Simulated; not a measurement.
All-electron atom: Tb7+ in [Kr] 4d10 4f7 5s2 5p3. Method: Dirac Kohn-Sham, PBE, spin-unpolarised, spherical densities, point nucleus; open shells are shared between the two j in proportion to 2j + 1; computed with a radial shooting solver on a logarithmic mesh with Libxc functionals.

Normalised radial functions P(r) = r R(r) (large component), r in bohr:

r,5s1/2,5p1/2,4f5/2
0.001013,0.0497,0.0037,0.0000
0.00134,0.0621,0.0051,0.0000
0.001759,0.0765,0.0071,0.0000
0.002309,0.0933,0.0100,0.0000
0.00303,0.1122,0.0142,0.0000
0.004009,0.1331,0.0206,0.0000
0.005263,0.1531,0.0297,0.0000
0.006908,0.1697,0.0431,0.0000
0.009067,0.1782,0.0623,0.0000
0.012,0.1712,0.0899,0.0001
0.01575,0.1408,0.1256,0.0002
0.02067,0.0795,0.1693,0.0006
0.02713,-0.0152,0.2159,0.0015
0.0359,-0.1360,0.2536,0.0038
0.04712,-0.2426,0.2572,0.0095
0.06185,-0.2825,0.1987,0.0226
0.08118,-0.1963,0.0572,0.0510
0.1074,0.0369,-0.1555,0.1103
0.141,0.3049,-0.3379,0.2160
0.1851,0.4071,-0.3534,0.3862
0.2429,0.1739,-0.1068,0.6203
0.3214,-0.3127,0.3139,0.8888
0.4218,-0.6027,0.5589,1.0978
0.5537,-0.3362,0.3488,1.1675
0.7268,0.3687,-0.2546,1.0642
0.9616,0.9826,-0.8575,0.8229
1.262,1.0505,-1.0329,0.5388
1.657,0.6792,-0.7656,0.2821
2.175,0.2684,-0.3594,0.1090
2.877,0.0568,-0.0954,0.0266
3.777,0.0060,-0.0133,0.0038

5s1/2: eigenvalue -141.08 eV, 4 radial nodes at r = 0.0261, 0.104, 0.270, 0.637 bohr, <r> = 1.22 bohr, 90 % of the charge inside 1.73 bohr. 5p1/2: eigenvalue -118.56 eV, 3 radial nodes at r = 0.0880, 0.262, 0.655 bohr, <r> = 1.32 bohr, 90 % of the charge inside 1.88 bohr. 4f5/2: eigenvalue -106.60 eV, 0 radial nodes, <r> = 0.743 bohr, 90 % of the charge inside 1.22 bohr.

Cost: the run behind this needed 0.17 s on one thread (processor not recorded).
